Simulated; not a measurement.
input.yaml

```yaml
crystal:
  periodic: [false, false, false]
  atoms:
    - { symbol: Mg, position_ang: [-0.6962, -0.9861, -0.56] }
    - { symbol: Br, position_ang: [2.2134, -0.7147, 0.3114] }
    - { symbol: Cl, position_ang: [-1.6416, -1.864, -2.2506] }
    - { symbol: H, position_ang: [0.902, 0.7416, 0.6727] }
    - { symbol: O, position_ang: [-0.2949, 1.1293, 0.5393] }
    - { symbol: H, position_ang: [-0.4827, 1.6939, 1.2872] }
basis:
  gaussian: { orbitals: def2-SVP }
hamiltonian:
  xc: hf
relax:
  f_tol: 0.15
  max_steps: 25
  restrain:
    - { distance: [0, 4], at: 2.07, k: 30.0 }
    - { distance: [3, 1], at: 1.51, k: 30.0 }
    - { distance: [0, 1], at: 3.91, k: 30.0 }
    - { distance: [3, 4], at: 2.27, k: 30.0 }
```

Command:

```bash
$ dft run input.yaml --threads 2 --pin off --max-ram 3072MiB --backend cpu --events-out ev --progress --plain --runs-dir out
```

Hardware: 2 threads of Arm Neoverse N1 (shared host).

Roughly how long does this run take, and how much memory?

21 s, with a peak of 0.18 GiB, for 9 ionic steps.
